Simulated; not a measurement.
Ionisation ladder of nickel, from Ni to Ni2+. Each ion is in the ground configuration listed by NIST, and IE = E(next ion) - E(this ion). Method: scalar-relativistic Kohn-Sham, r2SCAN, spin-polarised, spherical densities, finite nucleus; open shells are filled with parallel spins first; meta-GGA in the generalised Kohn-Sham scheme; Fermi nuclear charge, rms radius 3.7757 fm; computed with a radial shooting solver on a logarithmic mesh with Libxc functionals.

species	configuration	E (hartree)	IE, Delta-SCF (eV)	-e(HOMO) (eV)	HOMO	<r> HOMO (bohr)	IE, NIST (eV)	kind	error (eV)
Ni	[Ar] 3d8 4s2	-1520.80069	6.992	5.702	4s down	2.86	7.640	exp.	-0.648
Ni+	[Ar] 3d9	-1520.54375	19.293	12.252	3d down	1.08	18.169	exp.	+1.124
Ni2+	[Ar] 3d8	-1519.83475	35.500	26.905	3d down	0.980	35.19	exp.	+0.313

Reference values: NIST Atomic Spectra Database (exp. = measured, semi-emp. = semi-empirical, theory = theoretical value adopted there). Errors are taken from the NIST values before rounding. The ionisation energy per charge of the ion left behind rises most, in proportion, at Ni+ ([Ar] 3d9), from 6.992 to 9.646 eV. Against the entries that are not theoretical the mean signed error is -0.5 % and the largest -8.5 %. Open shells are spherical and high-spin; term and fine-structure splittings are not resolved.

Cost: 4 timed runs behind this took 0.18 to 5.2 s of wall time each, on one thread (processor not recorded).
